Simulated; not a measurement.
Results at the PBE0-D4/def2-TZVP geometry: LUMO energy (PBE/def2-TZVPP) -2.12 eV; HOMO–LUMO gap (B3LYP/def2-TZVPP) 5.27 eV; HOMO–LUMO gap (ωB97M-V/def2-TZVPP) 10.17 eV.

Each molecule was computed in one conformer, which needn't be the lowest.

Which molecule gave them?
A. `NCC(F)F`
B. `CB(C)C=O`
C. `[BH2][Zn][CH2]C`
D. `BC1(O)CC1`

B. The others give `BC1(O)CC1`: -0.40, 7.39, 11.69; `NCC(F)F`: 0.32, 7.92, 12.38; `[BH2][Zn][CH2]C`: -3.34, 3.71, 8.12.

B3LYP here is the variant with VWN-RPA as its local correlation; programs differ in this.

Wall time of a run on species here: PBE0-D4/def2-TZVP vibrational analysis, 4.7 min. It ran on 4 threads of Intel Xeon at 2.5 GHz. Shared host; development build.
